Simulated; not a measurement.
Problem. These are the eigenvalues of the occupied orbitals of an atom or ion with whole-number occupations (eV). All-electron calculation, scalar-relativistic Kohn-Sham, LDA (Slater exchange, VWN5 correlation), spin-polarised, spherical densities, finite nucleus; Fermi nuclear charge, rms radius of each element as measured or else 0.836 A^(1/3) + 0.57 fm. Program: a radial shooting solver on a logarithmic mesh with Libxc functionals.

1s up: -148365.5
1s down: -148356.8
2s up: -35719.36
2s down: -35711.48
2p up: -30614.95
2p down: -30607.41
3s up: -14632.48

Which element is it, and in what charge state? The configuration may be excited. Open shells, if any, are filled with parallel spins first.

Solution. Z = 99, einsteinium, charge +88: Es88+ in [Ne] 3s1. The list shows which subshells hold electrons but not how many an open one holds; the 1s level, -5452.3 hartree, gives Z - s = 104.4 by -(Z - s)^2/2, which with screening and relativity narrows Z to a few neighbours, and the depths of the outer levels then fix element, charge and occupations together.

The calculation behind this took 0.11 s on one thread (processor not recorded).
